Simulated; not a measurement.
Calculated with an electronic-structure code (gas phase, PBE0-D4/def2-TZVP geometries, no zero-point term in ΔE). CCSD(T)/CBS adds triple-zeta CCSD(T) − MP2 to the extrapolated MP2 energy (def2 sets, frozen cores). One conformer a species, not always the lowest. Close contacts that the SMILES don't draw, and that count in the energies: Cl···B 2.13 Å in `BC(C)Cl`.

`CC(Cl)BN` + `O[SiH]1CN1` → `BC(C)Cl` + `N[Si]1(O)CN1`  (redistribution)

```csv
species,CCSD/def2-TZVPP energy (Eh)
`CC(Cl)BN`,-619.47825
`O[SiH]1CN1`,-459.88656
`BC(C)Cl`,-564.14009
`N[Si]1(O)CN1`,-515.19647
```

Work out ΔE.

ΔE = (-564.14009) + (-515.19647) − (-619.47825) − (-459.88656) = 0.02825 Eh = +17.7 kcal/mol. CCSD(T)/CBS gives +17.0 kcal/mol.

Largest T1 diagnostic among the species: 0.012.

In def2-TZVPP, CCSD(T) changes the Hartree–Fock value by −2.1 kcal/mol (the triples alone add −0.4 kcal/mol) and MP2 changes it by −2.9 kcal/mol.

Wall times of runs on species here: PBE0-D4/def2-TZVP vibrational analysis (3 runs), 97 s to 4.3 min each. They ran on 2 to 4 threads of Arm Neoverse N1 or Arm Neoverse V2 (where recorded). Some shared hosts; development build.
